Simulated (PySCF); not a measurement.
## C₂H₄Si (charge 0, multiplicity 1)

Computed with B3LYP-D3(BJ)/def2-TZVP (PySCF). In this run the bonds changed from the drawn structure C1=[SiH]C1.

```
Item                                           Result
-------------  --------------------------------------
HOMO                                         -6.19 eV
dipole moment                                  1.57 D
LUMO                                         -2.91 eV
HOMO–LUMO gap                                 3.27 eV
total energy                             -368.0910 Ha
cost           about 21 core-seconds (a rough figure)
```

```xyz
7

C      0.0575     0.2916     0.1520
Si     1.5391    -0.3054    -0.8388
C     -1.0510    -0.4635     0.1473
H      0.0421     1.2097     0.7341
H      2.4572     0.8583    -0.4727
H     -1.9507    -0.2000     0.6960
H     -1.0942    -1.3907    -0.4179
```
Charge 0, spin multiplicity 1.
